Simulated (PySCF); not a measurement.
**NMR parameters of NiCpI(PH3)**

NiCpI(PH3), C5H8INiP, point group C1.

Geometry:
| atom | x (Å) | y (Å) | z (Å) |
| --- | --- | --- | --- |
| Ni1 | 0.294 | -0.139 | -0.494 |
| C2 | -0.685 | -0.303 | 1.328 |
| C3 | -0.286 | 1.081 | 1.131 |
| C4 | 1.109 | 1.118 | 1.044 |
| C5 | 1.573 | -0.242 | 1.125 |
| C6 | 0.474 | -1.099 | 1.414 |
| H7 | -1.712 | -0.647 | 1.449 |
| H8 | -0.963 | 1.932 | 1.070 |
| H9 | 1.729 | 1.994 | 0.864 |
| H10 | 2.613 | -0.551 | 1.034 |
| H11 | 0.517 | -2.177 | 1.557 |
| I12 | 1.901 | -0.644 | -2.326 |
| P13 | -1.274 | -0.098 | -1.931 |
| H14 | -1.182 | 0.826 | -3.001 |
| H15 | -2.609 | 0.190 | -1.521 |
| H16 | -1.535 | -1.274 | -2.676 |

GIAO calculations in PySCF on the PBE0-D3(BJ)/def2-SVP structure: isolated species, scalar relativity only through the core potential, equivalent atoms averaged; basis pcSseg-1 (pcSseg-2 on Ni, def2-TZVP on I).

Q: Give the isotropic shieldings (ppm) with B3LYP, PBE, PBE0.

A: 
| atoms | environment | B3LYP | PBE | PBE0 |
| --- | --- | --- | --- | --- |
| Ni1 | Ni bonded to 5 C, I, P | -4536 | -2860 | -5338 |
| P13 | phosphorus bonded to Ni, 3 H | 411.9 | 430.9 | 432.2 |
| C2/C3/C4/C5/C6 | carbon bonded to 2 C, Ni, H | 82.4 | 84.5 | 88.9 |
| H7/H8/H9/H10/H11 | hydrogen on a carbon bonded to 2 C, Ni | 26.54 | 26.25 | 26.40 |
| H14/H15/H16 | hydrogen on a phosphorus bonded to Ni | 27.19 | 26.54 | 27.07 |
| HOMO–LUMO gap (eV) | – | 3.01 | 1.00 | 3.52 |

Q: And the chemical shifts, against references computed in the same way?

A: 
```tsv
atoms	nucleus, reference	B3LYP	PBE	PBE0
P13	$^{31}$P, H3PO4	-114.5	-135.3	-122.1
C2/C3/C4/C5/C6	$^{13}$C, TMS	96.8	95.6	95.5
H7/H8/H9/H10/H11	$^{1}$H, TMS	4.84	4.95	4.86
H14/H15/H16	$^{1}$H, TMS	4.19	4.66	4.20
```

Q: Which part of the shielding of Ni1 depends on the functional?

A: Diamagnetic: B3LYP 2288, PBE 2288, PBE0 2289 ppm; paramagnetic: B3LYP -6824, PBE -5149, PBE0 -7627 ppm. The diamagnetic part, set mainly by inner electrons, hardly moves; the paramagnetic part goes with low-lying magnetically allowed excitations and carries the spread.

I is described by an effective core potential, so it has no shielding of its own here; spin–orbit effects on the atoms bonded to it, which can be large, are absent, and the values of these neighbours are rough. The averaged C atoms aren't alike in the static structure (σ from 76 to 92 ppm); the average presumes fast exchange among these sites. Experimental scales use liquid or dissolved standards, which lie at an offset from isolated H3PO4.

Timing: 3 timed runs behind this (inputs of 16 atoms) took 3.8 to 7.1 min of wall time each, on one thread of Intel Xeon at 2.5 GHz. The hosts were shared with other jobs, which can slow a run.
